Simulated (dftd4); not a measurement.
dftd4 was given this input:
```
$ dftd4 mol.xyz --func hf --charge 0 --json dftd4.json --noedisp --property

# file mol.xyz
8

C     -0.04252334    -0.38733500     0.73947652
N     -0.01011255     0.85146718    -0.00126732
C     -0.05037456    -0.38962699    -0.73777732
H      0.89670534     1.30833644    -0.00679566
H     -0.96703575    -0.57186181     1.26898429
H     -0.98045991    -0.57578070    -1.25685328
H      0.84619301    -0.72763722     1.25923727
H      0.83277259    -0.73155502    -1.26589656
```

Problem. What is the computed partial charges in atom order (D4 for hf in dftd4 4.2.0)?

Solution. C1 -0.07, N2 -0.48, C3 -0.07, H4 0.23, H5 0.11, H6 0.11, H7 0.09, H8 0.09

Problem. What is the computed dispersion energy (D4 for hf)?

Solution. -9.48 kcal/mol
